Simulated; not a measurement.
The osmium ion Os2+, 74 electrons, occupied as [Xe] 4f14 5d6.

Calculated with a radial shooting solver on a logarithmic mesh with Libxc functionals: scalar-relativistic Kohn-Sham, SCAN, spin-polarised, spherical densities, finite nucleus; open shells are filled with parallel spins first (spin-orbit coupling, left out, can overturn this in heavy ions); meta-GGA in the generalised Kohn-Sham scheme; Fermi nuclear charge, rms radius 5.4126 fm.

Energy parts (eV):
part                       energy
total                  -469463.15
kinetic                 520161.17
electron-nucleus      -1162090.95
Hartree                 181697.10
exchange-correlation     -9230.48

Orbitals (lengths in bohr, moments of r in powers of bohr; r(90%) holds 90 % of the orbital's charge):
| orbital | occ. | eigenvalue (eV) | <r> | <r^4> | r(90%) | <1/r> |
|---|---|---|---|---|---|---|
| 1s up | 1 | -73956.62 | 0.01774 | 5.128e-07 | 0.0323 | 90.43 |
| 1s down | 1 | -73956.62 | 0.01774 | 5.128e-07 | 0.0323 | 90.43 |
| 2s up | 1 | -12921.55 | 0.07487 | 0.00007622 | 0.116 | 21.19 |
| 2s down | 1 | -12921.38 | 0.07487 | 0.00007623 | 0.116 | 21.19 |
| 2p up | 3 | -11251.16 | 0.06727 | 0.00006068 | 0.110 | 19.06 |
| 2p down | 3 | -11251.00 | 0.06727 | 0.00006068 | 0.110 | 19.06 |
| 3s up | 1 | -3032.034 | 0.1937 | 0.002775 | 0.284 | 7.859 |
| 3s down | 1 | -3031.976 | 0.1937 | 0.002775 | 0.284 | 7.859 |
| 3p up | 3 | -2538.559 | 0.1944 | 0.003017 | 0.291 | 7.217 |
| 3p down | 3 | -2538.482 | 0.1944 | 0.003016 | 0.291 | 7.217 |
| 3d up | 5 | -1986.078 | 0.1763 | 0.002335 | 0.274 | 6.800 |
| 3d down | 5 | -1985.924 | 0.1763 | 0.002335 | 0.274 | 6.800 |
| 4s up | 1 | -659.1306 | 0.4316 | 0.06393 | 0.619 | 3.343 |
| 4s down | 1 | -658.8111 | 0.4317 | 0.06390 | 0.619 | 3.342 |
| 4p up | 3 | -496.5177 | 0.4590 | 0.08528 | 0.666 | 3.033 |
| 4p down | 3 | -496.2186 | 0.4590 | 0.08513 | 0.666 | 3.033 |
| 4d up | 5 | -293.8742 | 0.4890 | 0.1230 | 0.732 | 2.706 |
| 4d down | 5 | -293.5310 | 0.4888 | 0.1223 | 0.731 | 2.707 |
| 4f up | 7 | -69.7203 | 0.5580 | 0.3309 | 0.912 | 2.237 |
| 4f down | 7 | -69.2168 | 0.5548 | 0.3153 | 0.904 | 2.244 |
| 5s up | 1 | -111.5004 | 1.013 | 1.942 | 1.45 | 1.322 |
| 5s down | 1 | -108.6884 | 1.003 | 1.871 | 1.44 | 1.337 |
| 5p up | 3 | -70.5378 | 1.173 | 3.686 | 1.71 | 1.120 |
| 5p down | 3 | -67.1710 | 1.163 | 3.586 | 1.70 | 1.133 |
| 5d up | 5 | -24.2886 | 1.676 | 18.71 | 2.57 | 0.7731 |
| 5d down | 1 | -20.8717 | 1.709 | 21.63 | 2.66 | 0.7648 |

The highest occupied level is 5d down at -20.872 eV. The density falls to 0.001 e/bohr^3 at r = 3.63 bohr. Summed over all electrons, <r^2> = 42.11 bohr^2, which gives a Langevin (diamagnetic) susceptibility term of -33.4 x 10^-6 cm^3/mol. The spin density at the nucleus is -26.09 e/bohr^3 (1s -0.38, 2s -0.59, 3s 0.11, 4s 3.14, 5s -28.37).

Empty levels of this run are not shown, since the potential may be unsettled where no density lies.

Time and hardware: the run behind this took 0.34 s of wall time on one thread (processor not recorded).
